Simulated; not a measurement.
Fe V, configuration [Ne] 3s2 3p5.5 3d4 4p0.5 (fractional occupations, a model configuration).

All-electron calculation, Dirac Kohn-Sham, exchange-only B88, spin-unpolarised, spherical densities, finite nucleus; open shells fill j = l - 1/2 first; Fermi nuclear charge, rms radius 3.7377 fm. Program: a radial shooting solver on a logarithmic mesh with Libxc functionals.

Energy parts (eV):
part                  energy
total             -34452.895
kinetic            34963.162
electron-nucleus  -81083.140
Hartree            13104.358
exchange           -1437.275

Orbitals (lengths in bohr, moments of r in powers of bohr):
orbital	occ.	eigenvalue (eV)	<1/r>	<r^2>	<r^4>
1s1/2	2	-7067.145	25.98	0.004595	0.00005430
2s1/2	2	-886.9460	5.581	0.08404	0.01233
2p1/2	2	-774.3068	5.528	0.06701	0.009158
2p3/2	4	-761.8071	5.430	0.06863	0.009563
3s1/2	2	-156.3099	1.796	0.7183	0.8169
3p1/2	2	-122.8892	1.685	0.7805	1.024
3p3/2	3.5	-121.2131	1.663	0.7955	1.063
3d3/2	4	-67.1435	1.409	0.9927	2.041
3d5/2	0	-66.9349	1.405	0.9984	2.064
4s1/2	0	-45.0158	0.6521	4.766	33.12
4p1/2	0.5	-36.7845	0.5838	5.887	51.17
4p3/2	0	-36.5344	0.5792	5.964	52.48
4d3/2	0	-24.6798	0.4606	9.519	136.3
4d5/2	0	-24.6504	0.4599	9.544	137.0
4f5/2	0	-16.3290	0.3100	15.44	364.5
4f7/2	0	-16.3282	0.3100	15.44	364.6

The highest occupied level is 4p1/2 at -36.785 eV. The configuration is held as typed, so some empty levels lie below it. Summed over all electrons, <r^2> = 13.28 bohr^2, which gives a Langevin (diamagnetic) susceptibility term of -10.5 x 10^-6 cm^3/mol. The electron density at the nucleus is 1.51e+04 e/bohr^3.

Cost: the run behind this needed 0.12 s of wall time on one thread (processor not recorded).
